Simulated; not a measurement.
**Abstraction of Cl: CHBrCl2 + C4H9 → CHBrCl + C4H9Cl**

Species: CHBrCl2 (bromodichloromethane) `ClC(Cl)Br`, singlet; C4H9 (tert-butyl radical) `C[C](C)C`, doublet; CHBrCl `Cl[CH]Br`, doublet; C4H9Cl (2-chloro-2-methylpropane) `CC(C)(C)Cl`, singlet. A radical takes Cl: the energy is the difference in strength between two C–Cl bonds in different surroundings.

Shapes, held fixed at every level: PBE0-D4/def2-TZVP. Programs: an electronic-structure code. The zero-point and thermal change to 298 K, harmonic and unscaled (PBE0-D4/def2-TZVP), is +2.6 kJ/mol.

Q: Estimate ΔH(298 K) of this reaction.

A: The highest level, CCSD(T)/def2-TZVPP, gives ΔH(298 K) = -49.1 kJ/mol; the levels span -50.6 to -39.6. The column of differences is taken from that level and isn't an error. No measured value is set beside it here. Open shells run unrestricted. Relativity is left out for Br. Outer-core shells of Br are correlated in most correlated rows, in sets that cover them unevenly. Core time is wall time times threads, on shared x86 and Arm servers, and rough.

| level | kind | ΔH(298 K) (kJ/mol) | less CCSD(T)/def2-TZVPP | core time (sum over the molecules) |
| --- | --- | --- | --- | --- |
| MP2/def2-SVP | perturbation theory | -48.7 | +0.4 | – |
| SPW92/def2-TZVPP | LDA | -41.3 | +7.8 | 17 s |
| r2SCAN-D4/def2-TZVPP | meta-GGA | -39.6 | +9.5 | 58 s |
| r2SCAN0-D4/def2-TZVPP | global hybrid | -42.3 | +6.8 | 66 s |
| wB97X-V/def2-TZVPP | range-separated hybrid | -45.4 | +3.7 | 89 s |
| CCSD(T)/def2-SVP | coupled cluster or CI | -50.6 | -1.5 | 66 s |
| CCSD(T)/def2-TZVPP | coupled cluster or CI | -49.1 | 0.0 | 14 min |

Run times: 28 timed runs behind this (inputs of 4 to 14 atoms) took 1.2 s to 11 min of wall time each (median 5.8 s), on 2 to 4 threads of various Arm Neoverse and Intel Xeon processors (where recorded). Of these: r2SCAN-D4/def2-TZVPP single point (4 runs), 3.6 to 7 s each; CCSD(T)/def2-TZVPP single point (4 runs), 15 s to 11 min each. The times give a sense of scale, and aren't a controlled comparison. Some hosts were shared, so the times are rough. The program was a development build.
